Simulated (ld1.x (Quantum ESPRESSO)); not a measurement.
**Which change was made? (Am, PAW)**

* Element: Am (Z = 95)
* Generator: ld1.x (Quantum ESPRESSO) 7.5
* Type: PAW
* Functional: PBE
* Relativity: scalar-relativistic
* Frozen core: [Xe] 4f14 5d10
* Valence charge: 17
* Reference configuration: 5f7 6s2 6p6 6d1 7s1 7p0
* Partial waves: 6s (bound): rcut 1.75, rcutus 1.95 bohr; 7s (bound): rcut 1.75, rcutus 1.95 bohr; 6p (bound): rcut 2.50, rcutus 3.00 bohr; 7p (bound, empty): rcut 2.50, rcutus 3.00 bohr; 6d (bound): rcut 2.05, rcutus 2.80 bohr; 6d channel at 0.3 Ry: rcut 2.05, rcutus 2.80 bohr; 5f (bound): rcut 0.95, rcutus 1.15 bohr; 5f channel at 4.35 Ry: rcut 0.95, rcutus 1.15 bohr
* Local potential: all-electron potential smoothed inside 2.15 bohr (lloc = -1)
* Core correction: a·sin(br)/r model core, default radius (core density twice the valence density)
* Augmentation charge: PSQ, inside the norm-conserving radii

Cutoffs, loose and tight: the cutoffs (Ry, on a coarse ladder) from which the occupation-weighted sum of valence levels, in a spherical-Bessel basis at the reference potential, stays within 10 and 1 mRy of its value at 400 Ry. They do not see the model core or the augmentation charge, which bear on the density cutoff. Test errors are all-electron minus pseudo excitation energies from the reference, over the configurations 5f7 6s2 6p6 6d0 7s2 7p0; 5f7 6s2 6p6 6d0 7s1 7p0; 5f7 6s2 6p6 6d0 7s0 7p0; 5f7 6s2 6p6 6d0 7s1 7p1; 5f7 6s2 6p6 6d0 7s1.5 7p0; 5f7 6s2 6p6 6d0.5 7s1.5 7p0; 5f7 6s2 6p5 6d0 7s2 7p0; variants that change the core or the reference have their own tests.

The base gives: outcome: generated, overlap not positive; bound ghosts: not determined (overlap not positive); largest test error (meV): -17.

**Question.** After one change the result is: outcome: failed: new_paw_hamiltonian: negative rho. Which change was it?
A. type TM; waves now 6s (bound): rc 1.95 bohr; 6p (bound): rc 3.00 bohr; 6d (bound): rc 2.80 bohr; 5f (bound): rc 1.15 bohr; local potential all-electron potential smoothed inside 1.40 bohr (lloc = -2)
B. augmentation BG, radius 1.10 bohr
C. local potential all-electron potential smoothed inside 1.75 bohr (lloc = -1)
D. local potential all-electron potential smoothed inside 2.80 bohr (lloc = -1)

**Answer.** B. The others give: local potential all-electron potential smoothed inside 1.75 bohr (lloc = -1) → outcome: generated, overlap not positive; bound ghosts: not determined (overlap not positive); largest test error (meV): +62 | local potential all-electron potential smoothed inside 2.80 bohr (lloc = -1) → outcome: generated, overlap not positive; bound ghosts: not determined (overlap not positive); largest test error (meV): -88 | type TM; waves now 6s (bound): rc 1.95 bohr; 6p (bound): rc 3.00 bohr; 6d (bound): rc 2.80 bohr; 5f (bound): rc 1.15 bohr; local potential all-electron potential smoothed inside 1.40 bohr (lloc = -2) → outcome: failed: run_pseudo: Errors in PS-KS equation. A file whose overlap is not positive is unfit for use, and its test errors describe a broken file.

Cost: 5 timed runs behind this (2 unconverged or failed) lasted 1.3 to 12 s of wall time each (median 7.7 s), on one thread (processor not recorded).
